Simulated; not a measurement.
The same group exchange along the group O, S, Se.

Calculated with an electronic-structure code (gas phase, PBE0-D4/def2-TZVP geometries, no zero-point term in ΔE). CCSD(T)/CBS adds triple-zeta CCSD(T) − MP2 to the extrapolated MP2 energy (def2 sets, frozen cores). DFT in def2-TZVPP. B3LYP here is the variant with VWN-RPA as its local correlation; programs differ in this. For Se outer-core shells are correlated without core-valence functions, which leaves a few kJ/mol of doubt a bond. Scalar relativity is left out up to krypton. Each species was taken in one conformer, which may not be the lowest.

```csv
reaction,ωB97M-V (eV),B3LYP-D4 (eV),PBE0-D4 (eV),CCSD(T)/CBS(def2) (eV)
`C=CO[Si](F)(F)F` + `C=CCC` → `C=CCOC=C` + `C[Si](F)(F)F`,1.13,1.14,1.09,1.20
`C=CS[Si](F)(F)F` + `C=CCC` → `C=CCSC=C` + `C[Si](F)(F)F`,0.29,0.27,0.28,0.29
`C=C[Se][Si](F)(F)F` + `C=CCC` → `C=CC[Se]C=C` + `C[Si](F)(F)F`,0.27,0.24,0.26,0.25
```

Largest T1 diagnostic: 0.012, for `C=CCOC=C`.

Wall-clock times of runs on species here: PBE0-D4/def2-TZVP vibrational analysis (3 runs), 71 s to 2.7 min each. They ran on 2 to 4 threads of Intel Xeon Platinum 8581C (where recorded). Some shared hosts; development build.
